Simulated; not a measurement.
Reactions of `CN[SiH](N)N`.

Program: an electronic-structure code. Geometries: PBE0-D4/def2-TZVP. ΔE: electronic, gas phase. CCSD(T)/CBS is the MP2 limit (def2-TZVPP, def2-QZVPP) plus CCSD(T) − MP2 in def2-TZVPP, frozen cores. This one scheme is used for every species. Functionals use def2-TZVPP. For Ga, Ge outer-core shells are correlated without core-valence functions, which leaves a few kJ/mol of doubt a bond. Scalar relativity is left out up to krypton. Each species was taken in one conformer, which may not be the lowest.

| reaction | HF/CBS(def2) (eV) | ωB97X-V (eV) | CCSD(T)/CBS(def2) (eV) |
| --- | --- | --- | --- |
| `CN[SiH](N)N` → `CNN` + `N[SiH]` | 4.59 | 4.63 | 4.68 |
| `CN[SiH](N)N` + `F[Si](F)(S)Cl` → `CS[Si](F)(F)Cl` + `N[SiH](N)N` | -0.30 | -0.32 | -0.35 |
| `CN[SiH](N)N` + `[OH][Al]([OH])[F]` → `CN[SiH](N)F` + `[NH2][Al]([OH])[OH]` | -0.13 | -0.05 | -0.04 |
| `CN[SiH](N)N` + H₂ → `N[SiH2]N` + CH₃NH₂ | 0.30 | 0.51 | 0.54 |
| `CN[SiH](N)N` + `[NH2][Ga]([SH])[SH]` → `CN[SiH](N)S` + `[NH2][Ga]([NH2])[SH]` | 0.61 | 0.54 | 0.52 |
| `CN[SiH](N)N` + `[Cl][AlH][GeH3]` → `N[SiH](N)[GeH3]` + `C[NH][AlH][Cl]` | -0.03 | -0.10 | -0.10 |
| `CN[SiH](N)N` + HCl → `N[SiH](N)Cl` + CH₃NH₂ | -0.60 | -0.52 | -0.50 |
| `CN[SiH](N)N` → `NCN[SiH2]N` | 1.29 | 1.26 | 1.31 |
| `CN[SiH](N)N` + H₂S → `CN[SiH](N)S` + NH₃ | 0.05 | -0.05 | -0.06 |
| `CN[SiH](N)N` + `N[SiH3]` → `N[SiH](N)N[SiH3]` + CH₃NH₂ | -0.13 | -0.12 | -0.13 |

Largest T1 diagnostic: 0.015, for `N[SiH]`.

Wall-clock times of runs on species here (2 to 14 atoms): PBE0-D4/def2-TZVPP single point (25 runs), 0.05 to 6.5 s each; PBE0-D4/def2-TZVP vibrational analysis (20 runs), 0.15 s to 4.2 min each. They ran on 2 to 4 threads of various AMD EPYC, Arm Neoverse and Intel Xeon processors (where recorded). Some hosts were shared, so the times are rough. The program was a development build.
